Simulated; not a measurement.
Species: Np I. Configuration: [Rn] 5f4 6d1 7s2 (the NIST ground configuration).

All-electron calculation, scalar-relativistic Kohn-Sham, PBE, spin-unpolarised, spherical densities, point nucleus. Program: a radial shooting solver on a logarithmic mesh with Libxc functionals.

Energy parts (hartree):
part                       energy
total                 -28767.3260
kinetic                34041.3955
electron-nucleus      -73010.2847
Hartree                10682.7198
exchange-correlation    -481.1566

Orbitals (lengths in bohr, moments of r in powers of bohr):
| orbital | occ. | eigenvalue (hartree) | <r> | <1/r> |
|---|---|---|---|---|
| 1s | 2 | -4381.631 | 0.01341 | 125.5 |
| 2s | 2 | -822.6725 | 0.05633 | 29.57 |
| 2p | 6 | -680.2961 | 0.05269 | 24.49 |
| 3s | 2 | -208.4854 | 0.1454 | 10.88 |
| 3p | 6 | -169.0943 | 0.1500 | 9.458 |
| 3d | 10 | -135.6360 | 0.1365 | 8.764 |
| 4s | 2 | -53.51279 | 0.3145 | 4.750 |
| 4p | 6 | -40.65971 | 0.3394 | 4.163 |
| 4d | 10 | -27.96584 | 0.3520 | 3.760 |
| 4f | 14 | -14.58276 | 0.3473 | 3.418 |
| 5s | 2 | -11.98031 | 0.6526 | 2.149 |
| 5p | 6 | -7.98796 | 0.7355 | 1.849 |
| 5d | 10 | -3.84609 | 0.8615 | 1.537 |
| 6s | 2 | -1.83585 | 1.436 | 0.9186 |
| 6p | 6 | -0.88171 | 1.781 | 0.7254 |
| 7s | 2 | -0.15818 | 3.999 | 0.3127 |
| 5f | 4 | -0.15698 | 1.411 | 0.9591 |
| 6d | 1 | -0.08317 | 3.251 | 0.4025 |

The highest occupied level is 6d at -2.263 eV. The density falls to 0.001 e/bohr^3 at r = 5.32 bohr. Summed over all electrons, <r^2> = 103.0 bohr^2, which gives a Langevin (diamagnetic) susceptibility term of -81.5 x 10^-6 cm^3/mol.

Timing: the calculation behind this needed 0.22 s of wall time on one thread (processor not recorded).
